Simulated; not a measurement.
Gas-phase electronic energies from the program, PBE0-D4/def2-TZVP geometries. CCSD(T)/CBS is the MP2 limit (def2-TZVPP, def2-QZVPP) plus CCSD(T) − MP2 in def2-TZVPP, frozen cores. DFT in def2-TZVPP. B3LYP here is the variant with VWN-RPA as its local correlation; programs differ in this. Each species was taken in one conformer, which may not be the lowest.

`F[SiH2]NC[SiH3]` + `BNC` → `BN(C)[SiH3]` + `CN[SiH2]F`  (ligand exchange at the Si–C bond)

```json
{"level": "B3LYP-D4", "ΔE (kJ/mol)": "-52.1"}
{"level": "B2PLYP", "ΔE (kJ/mol)": "-56.7"}
{"level": "HF/CBS(def2)", "ΔE (kJ/mol)": "-67.0"}
{"level": "MP2/CBS(def2)", "ΔE (kJ/mol)": "-59.6"}
```

(1) What does CCSD(T)/CBS give? (Best estimate.)

Largest T1 diagnostic among the species: 0.012.

Answers

(1) Computed: -55.7 kJ/mol. The listed levels differ from it by 3.6, -1.0, -11.3, -3.9 kJ/mol.

In def2-TZVPP, CCSD(T) changes the Hartree–Fock value by +9.8 kJ/mol (the triples alone add +1.0 kJ/mol) and MP2 changes it by +5.9 kJ/mol. From PBE to PBE0 (25 % exact exchange), in def2-TZVPP and without D4, ΔE moves by −3.8 kJ/mol.

CCSD(T)/CBS has its own doubt, a few kJ/mol and more with outer-core shells, so smaller differences from it don't rank the levels.

Wall-clock times of runs on species here (9 to 13 atoms): PBE0-D4/def2-TZVPP single point (4 runs), 0.85 to 4.9 s each; PBE0-D4/def2-TZVP vibrational analysis (3 runs), 28 s to 3.8 min each. They ran on 2 to 4 threads of various AMD EPYC, Arm Neoverse and Intel Xeon processors (where recorded). Some hosts were shared, and the program was a development build.
